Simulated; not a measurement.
Reactions of C₃H₇FSi, SMILES `C=C(F)C[SiH3]`.

Program: an electronic-structure code. Geometries: PBE0-D4/def2-TZVP. ΔE: electronic, gas phase. CCSD(T)/CBS is the MP2 limit (def2-TZVPP, def2-QZVPP) plus CCSD(T) − MP2 in def2-TZVPP, frozen cores. This one scheme is used for every species. Functionals use def2-TZVPP. Elements past krypton have def2 core potentials. For In, Se outer-core shells are correlated without core-valence functions, which leaves a few kJ/mol of doubt a bond. Scalar relativity is left out up to krypton. One conformer a species, not always the lowest.

```csv
reaction,CCSD(T)/CBS(def2) (kJ/mol)
`C=C(F)C[SiH3]` + `[OH][In]([F])[SH]` → `[F][In]([SH])[O][SiH3]` + `C=C(C)F`,?
`C=C(F)C[SiH3]` + `F[SiH]1C[Se]1` → `[SiH3][SiH]1C[Se]1` + `C=C(F)CF`,212
`C=C(F)C[SiH3]` + HCl → `C=C(F)Cl` + `C[SiH3]`,39
`C=C(F)C[SiH3]` + `OC1=CS1` → `[SiH3]OC1=CS1` + `C=C(C)F`,-101
```

Q: Fill in the missing values. (An estimate is asked.)

A: The calculation gave: `C=C(F)C[SiH3]` + `[OH][In]([F])[SH]` → `[F][In]([SH])[O][SiH3]` + `C=C(C)F`: -108.0 kJ/mol.

Largest T1 diagnostic: 0.016, for `[OH][In]([F])[SH]`.

Wall-clock times of runs on species here (2 to 12 atoms): PBE0-D4/def2-TZVPP single point (12 runs), 0.2 to 6.5 s each; PBE0-D4/def2-TZVP vibrational analysis (8 runs), 1.5 s to 4.4 min each. They ran on 2 to 4 threads of various AMD EPYC and Arm Neoverse processors (where recorded). Some hosts were shared with other jobs. The program was a development build.
